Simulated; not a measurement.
Values are calculated unless marked as measured or tabulated.
At, 85 electrons, occupied as [Hg] 6p5.

Code: a radial shooting solver on a logarithmic mesh with Libxc functionals. Model: Dirac Kohn-Sham, BLYP, spin-unpolarised, spherical densities, point nucleus; open shells are shared between the two j in proportion to 2j + 1; speed of light set to 411.108 atomic units (3 times the physical value, a model run).

Energy parts (hartree):
total: -21423.7273
kinetic: 21730.2652
electron-nucleus: -51214.4800
Hartree: 8448.2257
exchange-correlation: -387.7382

Orbitals (lengths in bohr, moments of r in powers of bohr; <r^-3> diverges for s and p1/2):
| orbital | occ. | eigenvalue (hartree) | <r^-3> | <r^2> | <r^4> | <1/r> | small-component weight |
|---|---|---|---|---|---|---|---|
| 1s1/2 | 2 | -3164.927 | - | 0.0004129 | 4.333e-07 | 86.30 | 1.07e-02 |
| 2s1/2 | 2 | -541.4465 | - | 0.006359 | 0.00006800 | 20.48 | 2.39e-03 |
| 2p1/2 | 2 | -522.0796 | - | 0.004658 | 0.00004212 | 20.52 | 2.40e-03 |
| 2p3/2 | 4 | -513.7674 | 22410 | 0.004788 | 0.00004421 | 20.08 | 2.37e-03 |
| 3s1/2 | 2 | -131.4438 | - | 0.03906 | 0.002268 | 7.952 | 8.15e-04 |
| 3p1/2 | 2 | -122.1935 | - | 0.03576 | 0.001983 | 7.909 | 8.10e-04 |
| 3p3/2 | 4 | -120.3493 | 5015 | 0.03642 | 0.002054 | 7.792 | 8.01e-04 |
| 3d3/2 | 4 | -103.2823 | 901.3 | 0.02778 | 0.001338 | 7.729 | 7.91e-04 |
| 3d5/2 | 6 | -102.7900 | 880.5 | 0.02797 | 0.001355 | 7.695 | 7.88e-04 |
| 4s1/2 | 2 | -30.43199 | - | 0.1820 | 0.04735 | 3.521 | 2.80e-04 |
| 4p1/2 | 2 | -26.31179 | - | 0.1846 | 0.04982 | 3.436 | 2.70e-04 |
| 4p3/2 | 4 | -25.85802 | 1237 | 0.1878 | 0.05152 | 3.395 | 2.67e-04 |
| 4d3/2 | 4 | -18.31702 | 200.7 | 0.1918 | 0.05717 | 3.225 | 2.45e-04 |
| 4d5/2 | 6 | -18.20880 | 195.5 | 0.1929 | 0.05781 | 3.213 | 2.44e-04 |
| 4f5/2 | 6 | -7.95796 | 46.49 | 0.1988 | 0.07357 | 2.926 | 2.07e-04 |
| 4f7/2 | 8 | -7.92987 | 46.20 | 0.1994 | 0.07401 | 2.921 | 2.06e-04 |
| 5s1/2 | 2 | -5.56390 | - | 0.8483 | 1.024 | 1.544 | 7.90e-05 |
| 5p1/2 | 2 | -4.10796 | - | 0.9596 | 1.343 | 1.442 | 7.01e-05 |
| 5p3/2 | 4 | -4.01558 | 251.8 | 0.9773 | 1.394 | 1.426 | 6.90e-05 |
| 5d3/2 | 4 | -1.62123 | 30.19 | 1.402 | 3.141 | 1.184 | 4.92e-05 |
| 5d5/2 | 6 | -1.60511 | 29.35 | 1.411 | 3.188 | 1.180 | 4.89e-05 |
| 6s1/2 | 2 | -0.55871 | - | 5.361 | 43.86 | 0.5857 | 1.35e-05 |
| 6p1/2 | 1.66667 | -0.24892 | - | 8.173 | 111.2 | 0.4773 | 8.83e-06 |
| 6p3/2 | 3.33333 | -0.23965 | 25.14 | 8.408 | 118.0 | 0.4703 | 8.58e-06 |

The highest occupied level is 6p3/2 at -6.521 eV. The density falls to 0.001 e/bohr^3 at r = 4.74 bohr.

The calculation behind this took 0.17 s (wall time) on one thread (processor not recorded).
